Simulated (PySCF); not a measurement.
Intended: Cl$_{2}$Ge (SMILES [Cl][Ge][Cl]), singlet, geometry from GFN2-xTB, WB97X/6-31G* run with PySCF.

PySCF was given this input:
```python
from pyscf import gto, scf, dft

mol = gto.M(
    atom='''
Ge    0.037087   -0.042298    0.716593
Cl    1.004719    1.322226   -0.652550
Cl   -1.074530   -1.242607   -0.696332
''',
    basis='6-31g*',
    charge=0,
    spin=0,
    verbose=3,
)

mf = dft.RKS(mol)
mf.xc = 'wb97x'
mf.omega = 0.5669
mf.kernel()
```

The log (banner, timings and long lists left out):

```
converged SCF energy = -2997.20949997765
```

Why isn't this the intended calculation, and what should change?

Omega was given in inverse ångström, but PySCF reads inverse bohr. The run ends without an error, but with the wrong result: -2997.20950 Eh against -2997.20111 Eh for the correct input (-5.27 kcal/mol). Mend: drop the line or give bohr^-1.
```diff
 mf.xc = 'wb97x'
-mf.omega = 0.5669
 mf.kernel()
```
